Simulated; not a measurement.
Species: the phosphorus ion P+. Configuration: [Ne] 3s2 3p1 4f1 (not the ground configuration).

All-electron calculation, Dirac Kohn-Sham, BLYP, spin-unpolarised, spherical densities, point nucleus; open shells are shared between the two j in proportion to 2j + 1. Program: a radial shooting solver on a logarithmic mesh with Libxc functionals.

Energy parts (eV):
| part | energy |
|---|---|
| total | -9283.220 |
| kinetic | 9318.712 |
| electron-nucleus | -21894.502 |
| Hartree | 3908.440 |
| exchange-correlation | -615.869 |

Orbitals (lengths in bohr, moments of r in powers of bohr):
| orbital | occ. | eigenvalue (eV) | <r^4> |
|---|---|---|---|
| 1s1/2 | 2 | -2106.087 | 0.0005397 |
| 2s1/2 | 2 | -193.8301 | 0.1898 |
| 2p1/2 | 2 | -145.2201 | 0.1877 |
| 2p3/2 | 4 | -144.2968 | 0.1908 |
| 3s1/2 | 2 | -30.3322 | 19.45 |
| 3p1/2 | 0.333333 | -20.7230 | 34.59 |
| 3p3/2 | 0.666667 | -20.6426 | 34.97 |
| 4f5/2 | 0.428571 | -2.3432 | 10500 |
| 4f7/2 | 0.571429 | -2.3432 | 10500 |

The highest occupied level is 4f7/2 at -2.343 eV. The density falls to 0.001 e/bohr^3 at r = 3.54 bohr.

Run time: the run behind this took 0.13 s of wall time on one thread of Arm Neoverse V2. The host was shared, so the time is rough.
